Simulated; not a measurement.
`B[SiH](C)[SiH3]` + HCl → `B[SiH](C)Cl` + SiH₄ at 600 K and 1 bar (cleavage of the Si–Si bond).

Calculated with an electronic-structure code (gas phase, PBE0-D4/def2-TZVP geometries, no zero-point term in ΔE). CCSD(T)/CBS adds triple-zeta CCSD(T) − MP2 to the extrapolated MP2 energy (def2 sets, frozen cores). This one scheme is used for every species.

```
          species  CCSD(T)/CBS energy (Eh)  H − E (kJ/mol)  S (J/(mol·K))
`B[SiH](C)[SiH3]`               -646.38404           312.6          486.5
              HCl               -460.38127            35.4          207.2
    `B[SiH](C)Cl`               -815.33808           236.7          432.0
             SiH₄               -291.46306           108.7          242.3
```

H − E and S are ideal-gas, rigid-rotor, harmonic terms from PBE0-D4/def2-TZVP, for one conformer and one mirror image of each species. 1 Eh = 2625.50 kJ/mol, R = 8.31446 J/(mol·K).

Task: By hand: ΔE, ΔH, ΔS and ΔG.

Result: ΔE = (-815.33808) + (-291.46306) − (-646.38404) − (-460.38127) = -0.03583 Eh = -94.1 kJ/mol. Δ(H − E) = 236.7 + 108.7 − 312.6 − 35.4 = -2.6, so ΔH = -96.7 kJ/mol. ΔS = 432.0 + 242.3 − 486.5 − 207.2 = -19.4 J/(mol·K). ΔG = -96.7 − 600 × (-19.4)/1000 = -85.1 kJ/mol.

Task: By hand: the equilibrium constant, and the temperature at which ΔG would vanish if ΔH and ΔS stayed fixed.

Result: log₁₀ K = −ΔG/(RT ln 10) = 7.4. ΔG = 0 at ΔH/ΔS = 4985 K, far beyond where these terms or the molecules hold.

ΔH outweighs TΔS. A doubt of 5 kJ/mol in ΔE shifts log₁₀ K by 0.4 here. Other conformers and mirror images would add mixing entropy, several J/(mol·K) or more a flexible species. These are equilibria of isolated gas molecules and say nothing of rates. Largest T1 diagnostic: 0.013 (customary marks: 0.02 for closed shells, 0.045 for open ones).

Wall times of runs on species here (2 to 13 atoms): PBE0-D4/def2-TZVP relaxation (4 runs), 0.65 to 86 s each; PBE0-D4/def2-TZVP vibrational analysis (4 runs), 1.5 s to 2.7 min each. They ran on 2 to 4 threads of Arm Neoverse V1 or Arm Neoverse V2 (where recorded). Some hosts were shared, so the times are rough. The program was a development build.
